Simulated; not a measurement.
`C[O][In]([CH3])[O]C` + `[SiH3][CH2][InH2]` → `C[O][InH][O]C` + `[CH3][InH][CH2][SiH3]`  (redistribution)

Gas-phase electronic energies from the program, PBE0-D4/def2-TZVP geometries. CBS: MP2 limit from def2 TZ/QZ plus the TZ coupled-cluster correction, frozen cores. DFT in def2-TZVPP. Elements past krypton have def2 core potentials. For In outer-core shells are correlated without core-valence functions, which leaves a few kJ/mol of doubt a bond. Each species was taken in one conformer, which may not be the lowest.

`C[O][In]([CH3])[O]C`:

Z-matrix (Å, degrees):
```
C
O 1 1.400
H 1 1.099 2 112.6
H 1 1.098 2 113.2 3 -122.1
H 1 1.096 2 108.7 3 118.8
In 2 1.987 1 126.7 3 68.6
O 6 1.987 2 115.3 1 0.9
C 6 2.122 2 122.2 1 -179.0
C 7 1.400 6 126.7 2 0.8
H 8 1.089 6 109.4 2 -126.0
H 8 1.090 6 109.3 2 114.8
H 8 1.088 6 109.6 2 -5.4
H 9 1.099 7 112.6 6 68.9
H 9 1.098 7 113.2 6 -53.2
H 9 1.096 7 108.7 6 -172.4
```

`[SiH3][CH2][InH2]`:

```xyz
10

Si    0.671    1.000    0.883
C     0.618   -0.237   -0.505
In   -1.336   -1.122   -0.768
H     2.017    1.612    1.070
H     0.283    0.355    2.170
H    -0.297    2.106    0.631
H     1.333   -1.039   -0.302
H     0.901    0.255   -1.440
H    -2.461   -0.369   -1.839
H    -1.729   -2.561    0.100
```

`C[O][InH][O]C`:

Z-matrix (Å, degrees):
```
C
O 1 1.408
H 1 1.096 2 109.4
H 1 1.097 2 110.1 3 -118.2
H 1 1.096 2 113.5 3 120.7
In 2 1.966 1 122.1 3 -128.7
O 6 1.981 2 106.9 1 1.2
H 6 1.691 2 127.1 1 -179.3
C 7 1.400 6 124.6 2 179.8
H 9 1.100 7 114.1 6 -1.9
H 9 1.097 7 110.2 6 -122.5
H 9 1.097 7 110.3 6 118.9
```

`[CH3][InH][CH2][SiH3]`:

Cartesian coordinates in Å:
```
C 1.596 1.734 -0.826
In -0.454 1.215 -0.419
C -1.002 -0.884 -0.407
Si -0.557 -1.723 1.189
H 2.154 1.740 0.115
H 2.060 0.999 -1.485
H 1.676 2.725 -1.273
H -1.675 2.392 -0.076
H -2.077 -0.969 -0.586
H -0.473 -1.376 -1.229
H -1.228 -1.052 2.340
H 0.913 -1.636 1.426
H -0.934 -3.165 1.231
```

| level | ΔE (kJ/mol) |
| --- | --- |
| PBE0-D4 | 4.7 |
| ωB97X-V | 4.5 |
| ωB97M-V | 4.0 |
| PBE | 3.5 |
| r2SCAN | 2.8 |
| CCSD/def2-TZVPP | 4.5 |
| HF/CBS(def2) | 6.8 |
| MP2/CBS(def2) | 3.3 |

What does CCSD(T)/CBS give? (Best estimate.)

Computed: +3.9 kJ/mol. The listed levels differ from it by 0.8, 0.6, 0.1, -0.4, -1.1, 0.6, 2.9, -0.6 kJ/mol.

Largest T1 diagnostic among the species: 0.017.

CCSD(T)/CBS has its own doubt, a few kJ/mol and more with outer-core shells, so smaller differences from it don't rank the levels.

Wall times of runs on species here (10 to 15 atoms): PBE0-D4/def2-TZVPP single point (4 runs), 3.5 to 4.9 s each on 2 to 4 threads, plus one NVIDIA H100 GPU for one of the runs; wB97X-V/def2-TZVPP single point (4 runs), 10 to 17 s each on 2 to 4 threads, plus one NVIDIA H100 GPU for one of the runs; PBE0-D4/def2-TZVP relaxation (4 runs), 23 s to 2.6 min each on 2 to 4 threads, plus one NVIDIA H100 GPU for one of the runs; CCSD(T)/def2-TZVPP single point (4 runs), 27 s to 6.9 min each on 2 to 4 threads, plus one NVIDIA H100 GPU for one of the runs. They ran on AMD EPYC 7R13 or Arm Neoverse V1. The hosts and some GPUs were shared, and the program was a development build.
